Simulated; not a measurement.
Reactions of `OC([SiH3])S`.

Computed with an electronic-structure code on PBE0-D4/def2-TZVP structures; ΔE is electronic, products minus reactants. CCSD(T)/CBS is the MP2 limit (def2-TZVPP, def2-QZVPP) plus CCSD(T) − MP2 in def2-TZVPP, frozen cores. This one scheme is used for every species. DFT in def2-TZVPP. One conformer a species, not always the lowest.

```tsv
reaction	ωB97M-V (kJ/mol)	B2PLYP (kJ/mol)	r2SCAN-D4 (kJ/mol)
`OC([SiH3])S` + `CNC(S)S` → `CNC([SiH3])S` + `OC(S)S`	-15	-13	-14
`OC([SiH3])S` + `O[SiH](F)[SiH2]S` → `O[SiH](F)[SiH2][SiH3]` + `OC(S)S`	76	71	67
`OC([SiH3])S` + `F[SiH2]N[SiH3]` → `F[SiH2]N([SiH3])[SiH3]` + `OCS`	-70	-70	-68
`OC([SiH3])S` + CH₃SH → `CSC(O)[SiH3]` + H₂S	-15	-13	-16
`OC([SiH3])S` + `C=C(F)[SiH2]O` → `OC(S)[SiH2]F` + `C=C[SiH2]O`	-221	-225	-218
`OC([SiH3])S` + `C=C[Si](O)(O)O` → `C=C[Si](O)(O)O[SiH3]` + `OCS`	-119	-125	-117
`OC([SiH3])S` + H₂S → `[SiH3]S` + `OCS`	-71	-75	-74
`OC([SiH3])S` + `N=CO` → `O/C=N/[SiH3]` + `OCS`	-65	-71	-66
`OC([SiH3])S` + `OC(F)F` → `FC(F)O[SiH3]` + `OCS`	-96	-103	-95
`OC([SiH3])S` + H₂O → `OC(O)[SiH3]` + H₂S	3	1	3
```

Task: Give the CCSD(T)/CBS values in the same order. (Best estimate.)

Result: The calculation gave: -15, 72, -72, -16, -230, -121, -72, -65, -98, 11 kJ/mol.

Largest T1 diagnostic: 0.014, for `O/C=N/[SiH3]`.

Wall times of runs on species here: CCSD(T)/def2-TZVPP single point (24 runs), 0.3 s to 16 min each. They ran on 2 to 4 threads of various AMD EPYC, Arm Neoverse and Intel Xeon processors (where recorded), plus one NVIDIA H100 GPU for 2 of the runs. Some shared hosts and GPUs; development build.
